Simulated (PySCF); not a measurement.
A mixed set of molecules.

All values: CAM-B3LYP/def2-SVPD (PySCF) at PBE0-D3(BJ)/def2-SVP geometries, gas phase, one conformer each. Core orbitals are frozen in the response; Δα² is half the sum of the squared differences of the principal polarisabilities. The calculation is non-relativistic, for selenium and bromine too.

(1) Rank by dipole moment, highest first.
A. 1-chloro-1-fluoroethylene (`C=C(F)Cl`)
B. `O=C1CC=C1Br`
C. AlH2(NCO) (`[H][Al]([H])[N]=C=O`)
D. `[CH2:1]=[CH:2]/[CH:3]=[CH:4]/[CH:5]=[O:6]` with C1–C2–C3–C4 180°, C3–C4–C5–O6 179°
E. `O=[Se](=O)(F)F` (SeO2F2)
F. `[CH3:1][O:2]/[C:3]([F:4])=[CH:5]/[S:6]([CH3:7])(=[O:8])=[O:9]` with C1–O2–C3–F4 9°, C3–C5–S6–C7 83°

(2) Rank by polarisability anisotropy Δα, highest first.
A. `O=C1CC=C1Br`
B. `C=C(F)Cl` (1-chloro-1-fluoroethylene)
C. SeO2F2 (`O=[Se](=O)(F)F`)
D. AlH2(NCO), `[H][Al]([H])[N]=C=O`
E. `[CH2:1]=[CH:2]/[CH:3]=[CH:4]/[CH:5]=[O:6]` with C1–C2–C3–C4 180°, C3–C4–C5–O6 179°
F. `[CH3:1][O:2]/[C:3]([F:4])=[CH:5]/[S:6]([CH3:7])(=[O:8])=[O:9]` with C1–O2–C3–F4 9°, C3–C5–S6–C7 83°

(3) Rank by HOMO energy, highest first.
A. `O=[Se](=O)(F)F`
B. `F/C(OC)=C\S(C)(=O)=O`
C. `O=C=[N][AlH2]`
D. `C=C/C=C/C=O`

Answers

(1) F (6.54 D), D (4.30 D), B (3.67 D), C (2.26 D), A (1.41 D), E (0.51 D).

(2) E (12.08 Å³), F (5.92 Å³), A (5.58 Å³), D (4.86 Å³), B (3.23 Å³), C (0.98 Å³).

(3) D (-8.68 eV), B (-9.06 eV), C (-9.74 eV), A (-12.28 eV).

All values together:

```json
{"SMILES": "CO/C(F)=C/S(C)(=O)=O", "formula": "C4H7FO3S", "μ (D)": "6.54", "HOMO (eV)": "-9.06", "LUMO (eV)": "0.45", "α (Å³)": "12.46", "Δα (Å³)": "5.92", "electrons": "80", "α per electron (Å³)": "0.156", "ΔSCF removal energy (eV)": "9.75"}
{"SMILES": "O=C1CC=C1Br", "formula": "C4H3BrO", "μ (D)": "3.67", "HOMO (eV)": "-9.06", "LUMO (eV)": "-0.81", "α (Å³)": "10.37", "Δα (Å³)": "5.58", "electrons": "70", "α per electron (Å³)": "0.148", "ΔSCF removal energy (eV)": "9.94"}
{"SMILES": "C=C/C=C/C=O", "formula": "C5H6O", "μ (D)": "4.30", "HOMO (eV)": "-8.68", "LUMO (eV)": "-1.28", "α (Å³)": "11.25", "Δα (Å³)": "12.08", "electrons": "44", "α per electron (Å³)": "0.256", "ΔSCF removal energy (eV)": "9.45"}
{"SMILES": "O=[Se](=O)(F)F", "formula": "F2O2Se", "μ (D)": "0.51", "HOMO (eV)": "-12.28", "LUMO (eV)": "-2.27", "α (Å³)": "5.25", "Δα (Å³)": "0.98", "electrons": "68", "α per electron (Å³)": "0.077", "ΔSCF removal energy (eV)": "–"}
{"SMILES": "C=C(F)Cl", "formula": "C2H2ClF", "μ (D)": "1.41", "HOMO (eV)": "-9.09", "LUMO (eV)": "0.81", "α (Å³)": "6.01", "Δα (Å³)": "3.23", "electrons": "40", "α per electron (Å³)": "0.150", "ΔSCF removal energy (eV)": "10.20"}
{"SMILES": "[H][Al]([H])[N]=C=O", "formula": "CH2AlNO", "μ (D)": "2.26", "HOMO (eV)": "-9.74", "LUMO (eV)": "-0.85", "α (Å³)": "7.22", "Δα (Å³)": "4.86", "electrons": "36", "α per electron (Å³)": "0.200", "ΔSCF removal energy (eV)": "–"}
```

Conformers: `[CH3:1][O:2]/[C:3]([F:4])=[CH:5]/[S:6]([CH3:7])(=[O:8])=[O:9]` with C1–O2–C3–F4 9°, C3–C5–S6–C7 83°; `[CH2:1]=[CH:2]/[CH:3]=[CH:4]/[CH:5]=[O:6]` with C1–C2–C3–C4 180°, C3–C4–C5–O6 179°.

A dash marks a removal energy that wasn't run or isn't settled.

**Question.** How closely does the mean polarisability follow the number of electrons in this set?

**Answer.** The correlation coefficient is 0.41; α per electron runs from 0.077 to 0.256 Å³.

Time and hardware: 6 timed runs behind this (TDDFT CAM-B3LYP/def2-SVPD; inputs of 5 to 16 atoms) took 6.4 s to 6.8 min of wall time each (median 45 s), on one thread of Arm Neoverse V1 (where recorded). Some hosts were shared with other jobs.
